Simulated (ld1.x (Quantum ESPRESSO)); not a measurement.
# Building the PAW potential for Os (PBE, scalar-relativistic).

ld1.x (Quantum ESPRESSO) 7.5 input, shortened:

```
&input
   title='Os', zed=76., rel=1, dft='PBE', iswitch=3,
   config='[Xe] 4f14 5d6 6s0 6p0'
 /
 &inputp
   pseudotype=3, lpaw=.true., tm=.true., lloc=-1, rcloc=0.85,
   nlcc=.false.,
   which_augfun='BESSEL', rmatch_augfun=0.80
 /
8
6S  1  0   0.00   0.00  2.20  2.40  0.0
6S  1  0   0.00   0.75  2.20  2.40  0.0
6P  2  1   0.00   0.00  2.75  3.40  0.0
6P  2  1   0.00   0.05  2.75  3.40  0.0
5D  3  2   6.00   0.00  1.70  2.25  0.0
5D  3  2   0.00  -0.95  1.70  2.25  0.0
4F  4  3  14.00   0.00  0.85  1.15  0.0
4F  4  3   0.00  -4.05  0.85  1.15  0.0
 &test
   configts(1)='4f14 5d6 6s0 6p0'
 /
```

All-electron outer shells of the reference configuration (PBE, scalar-relativistic, ld1.x):

```tsv
shell	level (eV)	outermost node (bohr)	outermost maximum (bohr)
5s	-108.71	0.51	0.91
4f	-69.12	–	0.40
5p	-68.03	0.55	1.03
5d	-22.92	0.60	1.34
6s	-20.80	1.20	2.33
6p	-13.74	1.41	2.91
```

Calculated quality:

- Ghost test: ghost states, extra bound levels that the all-electron valence spectrum of the same l lacks: s at -1017.7 eV, s at -120.6 eV, d at -46.1 eV (p not tested); a true bound ghost makes a file unfit for plane-wave use (spherical-Bessel basis up to 400 Ry, 20 bohr box)
- Configuration tests: test run stopped at test 7 of 7 (negative rho), 1 before it not solved; not counted: 4f14 5d6 6s0 6p2 (solver errors, printed error -7033 eV)
- Lowest eigenvalue of the overlap operator: -0.17 (p channel); it is negative, so in a basis up to 400 Ry S is not positive definite and the file is unfit for use

Note: ghost states, extra bound levels that the all-electron valence spectrum of the same l lacks: s at -1017.7 eV, s at -120.6 eV, d at -46.1 eV (p not tested). A true bound ghost makes a file unfit for plane-wave use. Its overlap operator is not positive definite in a basis up to 400 Ry (lowest eigenvalue p -0.17), so the file is unfit for use: the generalised eigenproblem breaks down once the basis is large enough, and its test numbers describe a broken file.

Generation and tests took about 4.4 s on one core of a shared server CPU.
